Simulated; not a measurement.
A set of 12 reactions (group exchange), with CCSD(T)/CBS values in kJ/mol:

```
                                                                           reaction     ΔE
                                      `C=CC[Se]C=C` + `C=N` → `C=C[Se]C=N` + `C=CC`  -12.9
                                    `CO[SiH](N)Cl` + `CCF` → `CO[SiH](C)N` + `FCCl`  139.2
                                        `BN(C)[SiH2]F` + CH₄ → `BN(C)[SiH2]C` + H–F  148.1
                     `CCCCC(C)CC` + `C[CH2][AlH2]` → `CC[CH](C)[AlH2]` + `CCC(C)CC`    9.1
                                `C[Te]C(F)(F)F` + `OBO` → `OB(O)[Te]C(F)(F)F` + CH₄  -76.8
                `C[N](C)[Ga]([NH2])[OH]` + CH₃NH₂ → `N[CH2][Ga]([NH2])[OH]` + `CNC`   53.4
                          `[NH2][InH][NH2]` + `CCCCS` → `C[CH2][InH][NH2]` + `NCCS`   71.0
                                      `CCCCCCCCCC#N` + `CC` → `CCCCCCCCCCC` + `C#N`   19.0
                         `[SH][GeH]([Cl])[Cl]` + CH₄ → `[CH3][GeH]([SH])[Cl]` + HCl   72.5
                               `CC[O][SbH][CH3]` + `C=O` → `[CH3][SbH2]` + `CCOC=O`  -36.5
                                        `NC#C[TeH]` + `C#CS` → `SC#C[TeH]` + `C#CN`   -1.1
`[BH2][GeH2][SiH2][SiH3]` + `BC[SiH2]F` → `BC([SiH3])[SiH2]F` + `[BH2][GeH2][SiH3]`   -9.3
```

Isolated molecules relaxed with PBE0-D4/def2-TZVP; ΔE leaves out vibrations. CCSD(T)/CBS adds triple-zeta CCSD(T) − MP2 to the extrapolated MP2 energy (def2 sets, frozen cores). This one scheme is used for every species. DFT in def2-TZVPP. B3LYP here is the variant with VWN-RPA as its local correlation; programs differ in this. Elements past krypton have def2 core potentials. For Ga, Ge, In, Sb, Se, Te outer-core shells are correlated without core-valence functions, which leaves a few kJ/mol of doubt a bond. Scalar relativity is left out up to krypton. One conformer a species, not always the lowest.

Task: Give the mean, mean absolute and largest difference (level minus CCSD(T)/CBS, kJ/mol) for: PBE-D4, PBE0-D4, B3LYP-D4, ωB97M-V, B2PLYP, PBE, PBE0, B3LYP, HF/def2-TZVPP, HF/def2-QZVPP, MP2/def2-QZVPP, SCS-MP2/def2-QZVPP, HF/CBS(def2), MP2/CBS(def2). (An estimate is asked.)

Result: Computed: 
| level | mean | mean absolute | largest |
| --- | --- | --- | --- |
| PBE-D4 | -4.9 | 9.7 | -18.9 |
| PBE0-D4 | -3.5 | 7.6 | -21.4 |
| B3LYP-D4 | -0.5 | 5.5 | 10.0 |
| ωB97M-V | -1.9 | 4.5 | -12.8 |
| B2PLYP | 0.0 | 4.5 | -12.0 |
| PBE | -4.9 | 9.9 | -24.0 |
| PBE0 | -3.6 | 7.9 | -26.2 |
| B3LYP | -0.5 | 7.8 | -16.8 |
| HF/def2-TZVPP | 5.0 | 9.1 | 27.3 |
| HF/def2-QZVPP | 5.7 | 9.2 | 29.0 |
| MP2/def2-QZVPP | 0.1 | 2.2 | -6.2 |
| SCS-MP2/def2-QZVPP | 1.7 | 2.8 | 6.9 |
| HF/CBS(def2) | 5.8 | 9.3 | 29.3 |
| MP2/CBS(def2) | 0.4 | 2.3 | -6.0 |

The largest T1 diagnostic in the set is 0.015, for `C=O` (customary mark 0.02).

CCSD(T)/CBS is a level of theory with its own doubt, and the functionals carry their triple-zeta basis error, so these figures describe this set and don't rank the functionals.

Wall times of runs on species here (2 to 35 atoms): PBE-D4/def2-TZVPP single point (46 runs), 0.2 to 25 s each on 2 to 11 threads, plus one NVIDIA H100 GPU for 9 of the runs; B3LYP-D4/def2-TZVPP single point (46 runs), 0.25 to 32 s each on 2 to 11 threads, plus one NVIDIA H100 GPU for 9 of the runs; wB97M-V/def2-TZVPP single point (46 runs), 0.55 to 32 s each on 2 to 11 threads, plus one NVIDIA H100 GPU for 9 of the runs; MP2/def2-QZVPP single point (34 runs), 3.6 to 50 s each on 2 to 11 threads, plus one NVIDIA H100 GPU for 10 of the runs; CCSD(T)/def2-TZVPP single point (46 runs), 0.25 s to 18 min each on 2 to 11 threads, plus one NVIDIA H100 GPU for 11 of the runs; PBE0-D4/def2-TZVP vibrational analysis (31 runs), 1.2 s to 4.7 min each on 2 to 4 threads, plus one NVIDIA H100 GPU for 2 of the runs. They ran on various AMD EPYC, Arm Neoverse and Intel Xeon processors (where recorded). Some hosts and some GPUs were shared, so the times are rough. The program was a development build.
